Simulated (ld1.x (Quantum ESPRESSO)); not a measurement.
## LDA (PZ) ultrasoft dataset for silver, scalar-relativistic all-electron reference.

The input file (ld1.x (Quantum ESPRESSO) 7.5):

```
&input
   title='Ag', zed=47., rel=1, dft='PZ', iswitch=3,
   config='[Kr] 4d10 5s0.5 5p0.5',
   nld=3, rlderiv=2.20, eminld=-9.0, emaxld=5.0, deld=0.04
 /
 &inputp
   pseudotype=3, tm=.true., lloc=-1, rcloc=1.30,
   nlcc=.true., new_core_ps=.true., rcore=1.05,
   which_augfun='PSQ', rmatch_augfun=1.20,
   file_pseudopw='Ag.UPF', file_wfcaegen='ae.wfc', file_wfcncgen='nc.wfc', file_beta='beta', file_chi='chi', file_wfcusgen='us.wfc'
 /
6
4S  1  0   2.00   0.00  1.20  1.45  0.0
5S  2  0   0.50   0.00  1.20  1.45  0.0
4P  2  1   6.00   0.00  1.60  2.00  0.0
5P  3  1   0.50   0.00  1.60  2.00  0.0
4D  3  2  10.00   0.00  1.40  1.60  0.0
4D  3  2   0.00   0.10  1.40  1.60  0.0
 &test
   configts(1)='4s2 4p6 4d10 5s0.5 5p0.5'
 /
```

Command:

```bash
ld1.x < Ag.in > Ag.out
```

Output (shortened: banner, matrices, multipoles, cross overlaps and the repeated all-electron block are left out):

```
[... start of the log left out ...]
     s(4P/4P) =  1.000000  <r> =   1.0004  <r2> =    1.1497  r(max) =   0.8714
     s(3D/3D) =  1.000000  <r> =   0.3460  <r2> =    0.1427  r(max) =   0.2725
     s(4D/4D) =  1.000000  <r> =   1.4129  <r2> =    2.4807  r(max) =   1.0381
     s(5S/5S) =  1.000000  <r> =   3.0590  <r2> =   10.8749  r(max) =   2.4592
     s(5P/5P) =  1.000000  <r> =   4.8528  <r2> =   28.4163  r(max) =   3.5782

     ------------------------ End of All-electron run ------------------------

     --------------------- Generating US pseudopotential ---------------------

      Generating local potential from pseudized AE potential:
      Matching radius rcloc =   1.3000

      Local pseudo, rcloc= 1.316 Estimated cut-off energy=    14.60 Ry

      Computing core charge for nlcc:

       r > 1.05 : true rho core
      Core charge pseudized with two Bessel functions
      Integrated core pseudo-charge :   1.27
      Wfc-us  4S rcutus= 1.455  Estimated cut-off energy=    25.91 Ry
      Wfc-us  5S rcutus= 1.455  Estimated cut-off energy=    51.96 Ry
      Wfc-us  4P rcutus= 2.013  Estimated cut-off energy=    21.87 Ry
      Wfc-us  5P rcutus= 2.013  Estimated cut-off energy=    40.96 Ry
      Wfc-us  4D rcutus= 1.608  Estimated cut-off energy=    44.76 Ry
      Wfc-us  4D rcutus= 1.608  Estimated cut-off energy=    48.57 Ry

     Q pseudized with Bessel functions
     Expected ecutrho=     281.9665 due to l1=  2   l2=  2

 %%%%%%%%%%%%%%%%%%%%%%%%%%%%%%%%%%%%%%%%%%%%%%%%%%%%%%%%%%%%%%%%%%%%%%%%%%%%%%
     Error in routine chargeps (1):
     negative rho
 %%%%%%%%%%%%%%%%%%%%%%%%%%%%%%%%%%%%%%%%%%%%%%%%%%%%%%%%%%%%%%%%%%%%%%%%%%%%%%

     stopping ...
```

The run stopped because the spherical valence density built from the smooth waves and the augmentation charge turned negative at some radius.

The run took about 0.87 s on one core of a shared server CPU.
